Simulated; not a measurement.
`F[CH](F)[GeH3]` + NH₃ → `N[CH](F)[GeH3]` + H–F  (substitution at a C–F bond)

Program: an electronic-structure code. Geometries: PBE0-D4/def2-TZVP. ΔE: electronic, gas phase. CCSD(T)/CBS is the MP2 limit (def2-TZVPP, def2-QZVPP) plus CCSD(T) − MP2 in def2-TZVPP, frozen cores. This one scheme is used for every species. Functionals use def2-TZVPP. For Ge outer-core shells are correlated without core-valence functions, which leaves a few kJ/mol of doubt a bond. Scalar relativity is left out up to krypton. Each species was taken in one conformer, which may not be the lowest.

| level | ΔE (kJ/mol) |
| --- | --- |
| r2SCAN-D4 | -19.0 |
| r2SCAN | -18.1 |
| SCS-MP2/def2-TZVPP | -27.9 |
| SCS-MP2/def2-QZVPP | -30.0 |

(1) What does CCSD(T)/CBS give? (Estimate.)

Largest T1 diagnostic among the species: 0.012.

## Answers

(1) The calculation gave: -30.8 kJ/mol. The listed levels differ from it by 11.8, 12.7, 2.9, 0.8 kJ/mol.

The D4 term adds −5.7 kJ/mol with B3LYP and −3.0 kJ/mol with PBE0; it sums over pairs of atoms, weighted by their polarisabilities, and B3LYP, whose exchange is more repulsive, gets the larger term. In def2-TZVPP, CCSD(T) changes the Hartree–Fock value by −16.8 kJ/mol (the triples alone add −1.6 kJ/mol) and MP2 changes it by −24.9 kJ/mol.

B3LYP here is the variant with VWN-RPA as its local correlation; programs differ in this.

CCSD(T)/CBS has its own doubt, a few kJ/mol and more with outer-core shells, so smaller differences from it don't rank the levels.

Wall-clock times of runs on species here (2 to 10 atoms): PBE0-D4/def2-TZVPP single point (4 runs), 0.15 to 3.8 s each; CCSD(T)/def2-TZVPP single point (4 runs), 0.25 s to 2.5 min each. They ran on 2 to 4 threads of various AMD EPYC, Arm Neoverse and Intel Xeon processors (where recorded). Some hosts were shared, and the program was a development build.
